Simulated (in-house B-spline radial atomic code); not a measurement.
Successive ionisation energies of plutonium; each step leads to the configuration of the next row (after the last: [Xe] 4f14 5d3/2(4)). Dirac energy differences include first-order Breit, QED and recoil terms. NIST's values go from ground level to ground level; the uncertainty of those that are theory runs from under 0.1 % in few-electron ions to several per cent in heavy many-electron ones. Computed with a B-spline radial code for spherical atoms: Dirac-Hartree-Fock, jj configuration that fills j = l - 1/2 first, finite nuclei.

A number in brackets counts the electrons of a j subshell.

```json
{"ion": "Pu10+", "configuration": "[Xe] 4f14 5d10 5f5/2(2) 6s2 6p1/2(2)", "ionisation energy (eV)": "148.3", "tabulated value (eV)": "159", "tabulated kind": "tabulated theory", "computed minus tabulated (eV)": "-10.7", "highest orbital": "5f5/2", "largest mean radius (bohr)": "1.3828"}
{"ion": "Pu11+", "configuration": "[Xe] 4f14 5d10 5f5/2(1) 6s2 6p1/2(2)", "ionisation energy (eV)": "169.2", "tabulated value (eV)": "179", "tabulated kind": "tabulated theory", "computed minus tabulated (eV)": "-9.8", "highest orbital": "5f5/2", "largest mean radius (bohr)": "1.3561"}
{"ion": "Pu12+", "configuration": "[Xe] 4f14 5d10 6s2 6p1/2(2)", "ionisation energy (eV)": "200.7", "tabulated value (eV)": "200", "tabulated kind": "tabulated theory", "computed minus tabulated (eV)": "0.7", "highest orbital": "6p1/2", "largest mean radius (bohr)": "1.3308"}
{"ion": "Pu13+", "configuration": "[Xe] 4f14 5d10 6s2 6p1/2(1)", "ionisation energy (eV)": "218.6", "tabulated value (eV)": "219", "tabulated kind": "tabulated theory", "computed minus tabulated (eV)": "-0.4", "highest orbital": "6p1/2", "largest mean radius (bohr)": "1.3123"}
{"ion": "Pu14+", "configuration": "[Xe] 4f14 5d10 6s2", "ionisation energy (eV)": "258.2", "tabulated value (eV)": "258", "tabulated kind": "tabulated theory", "computed minus tabulated (eV)": "0.2", "highest orbital": "6s1/2", "largest mean radius (bohr)": "1.2283"}
{"ion": "Pu15+", "configuration": "[Xe] 4f14 5d10 6s1", "ionisation energy (eV)": "277.6", "tabulated value (eV)": "278", "tabulated kind": "tabulated theory", "computed minus tabulated (eV)": "-0.4", "highest orbital": "6s1/2", "largest mean radius (bohr)": "1.2138"}
{"ion": "Pu16+", "configuration": "[Xe] 4f14 5d10", "ionisation energy (eV)": "389.4", "tabulated value (eV)": "389", "tabulated kind": "tabulated theory", "computed minus tabulated (eV)": "0.4", "highest orbital": "5d5/2", "largest mean radius (bohr)": "0.80476"}
{"ion": "Pu17+", "configuration": "[Xe] 4f14 5d3/2(4) 5d5/2(5)", "ionisation energy (eV)": "417.0", "tabulated value (eV)": "416", "tabulated kind": "tabulated theory", "computed minus tabulated (eV)": "1.0", "highest orbital": "5d5/2", "largest mean radius (bohr)": "0.7959"}
{"ion": "Pu18+", "configuration": "[Xe] 4f14 5d3/2(4) 5d5/2(4)", "ionisation energy (eV)": "445.0", "tabulated value (eV)": "444", "tabulated kind": "tabulated theory", "computed minus tabulated (eV)": "1.0", "highest orbital": "5d5/2", "largest mean radius (bohr)": "0.78774"}
{"ion": "Pu19+", "configuration": "[Xe] 4f14 5d3/2(4) 5d5/2(3)", "ionisation energy (eV)": "473.4", "tabulated value (eV)": "474", "tabulated kind": "tabulated theory", "computed minus tabulated (eV)": "-0.6", "highest orbital": "5d5/2", "largest mean radius (bohr)": "0.77983"}
{"ion": "Pu20+", "configuration": "[Xe] 4f14 5d3/2(4) 5d5/2(2)", "ionisation energy (eV)": "502.3", "tabulated value (eV)": "503", "tabulated kind": "tabulated theory", "computed minus tabulated (eV)": "-0.7", "highest orbital": "5d5/2", "largest mean radius (bohr)": "0.77218"}
{"ion": "Pu21+", "configuration": "[Xe] 4f14 5d3/2(4) 5d5/2(1)", "ionisation energy (eV)": "531.6", "tabulated value (eV)": "532", "tabulated kind": "tabulated theory", "computed minus tabulated (eV)": "-0.4", "highest orbital": "5d5/2", "largest mean radius (bohr)": "0.76475"}
```

Timing: 13 timed runs behind this took 0.78 to 1.7 s of wall time each (median 1.2 s), on one thread (processor not recorded).
